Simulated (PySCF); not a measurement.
Structure and isotropic susceptibility

Computed with PySCF, GIAO PBE0/pcSseg-1 magnetisability, rotational g tensor and spin-rotation constants, non-relativistic, gas phase. Geometry: GFN2-xTB.

Each molecule in one low-energy conformer. The parent is C=C/C(CC)=N\N=C.

Question: How does the isotropic susceptibility change along this series?
- C=C/C(CC)=N\N=C (base)
- C=CC(C=C)=NN=C (C2H5 replaced by vinyl)
- C=C/C(C)=N/N=C (C2H5 replaced by CH3)
- C=C/C(=N\N=C)C(C)C (C2H5 replaced by iPr)

Answer: 
| molecule | χ, cgs (10⁻⁶ cm³/mol) | magnetisability anisotropy (10⁻³⁰ J/T²) |
| --- | --- | --- |
| C=C/C(CC)=N\N=C | -64.0 | 306 |
| C=CC(C=C)=NN=C | -56.7 | 438 |
| C=C/C(C)=N/N=C | -54.2 | 301 |
| C=C/C(=N\N=C)C(C)C | -78.4 | 342 |

The isotropic susceptibility is lowest for C=C/C(=N\N=C)C(C)C and highest for C=C/C(C)=N/N=C.

Run times: 4 timed runs behind this (inputs of 15 to 21 atoms) took 22 to 49 s of wall time each, on one thread of Arm Neoverse V1. The hosts were shared with other jobs, which can slow a run.
